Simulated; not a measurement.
The numbers below are computed, except where a source is named.
Correlation energies from several functionals, in hartree. Species: Rg [Rn] 5f14 6d10 7s1; Ac3+ [Rn]; Ru3+ [Kr] 4d5; Mo+ [Kr] 4d5; Mo19+ [Ar] 3d5. Code: a radial shooting solver on a logarithmic mesh with Libxc functionals. Model: non-relativistic Kohn-Sham, LDA (Slater exchange, Perdew-Wang correlation), spin-polarised, spherical densities, point nucleus. Every spin shell is full or empty, so the densities are truly spherical. Functionals are evaluated on that one density, not self-consistently.

PW92: Rg -12.087; Ac3+ -9.1866; Ru3+ -3.9144; Mo+ -3.7975; Mo19+ -2.4700
VWN5: Rg -12.133; Ac3+ -9.2228; Ru3+ -3.9326; Mo+ -3.8152; Mo19+ -2.4807
PZ: Rg -12.103; Ac3+ -9.1978; Ru3+ -3.9059; Mo+ -3.7902; Mo19+ -2.4590
Chachiyo: Rg -11.967; Ac3+ -9.0910; Ru3+ -3.8571; Mo+ -3.7415; Mo19+ -2.4316
PBEsol: Rg -8.1624; Ac3+ -6.0652; Ru3+ -2.4237; Mo+ -2.3570; Mo19+ -1.3394
LYP: Rg -6.1987; Ac3+ -4.7398; Ru3+ -2.0494; Mo+ -1.9985; Mo19+ -1.1677
P86: Rg -8.2103; Ac3+ -6.0963; Ru3+ -2.4159; Mo+ -2.3480; Mo19+ -1.4043
PW91: Rg -7.8476; Ac3+ -5.8203; Ru3+ -2.3143; Mo+ -2.2453; Mo19+ -1.2998
AM05: Rg -11.469; Ac3+ -8.6723; Ru3+ -3.6395; Mo+ -3.5266; Mo19+ -2.2796
OP (B88): Rg -6.1185; Ac3+ -4.6598; Ru3+ -1.9855; Mo+ -1.9310; Mo19+ -1.1585
TPSS: Rg -7.3415; Ac3+ -5.4224; Ru3+ -2.1345; Mo+ -2.0710; Mo19+ -1.1622
SCAN: Rg -7.4040; Ac3+ -5.4494; Ru3+ -2.1217; Mo+ -2.0721; Mo19+ -1.1467
B95: Rg -9.1893; Ac3+ -6.7837; Ru3+ -2.5949; Mo+ -2.4989; Mo19+ -1.5431
Tao-Mo: Rg -7.2203; Ac3+ -5.3085; Ru3+ -2.0528; Mo+ -1.9904; Mo19+ -1.1029

Cost: 5 timed runs behind this took 0.2 to 0.53 s of wall time each (median 0.28 s), on one thread (processor not recorded).
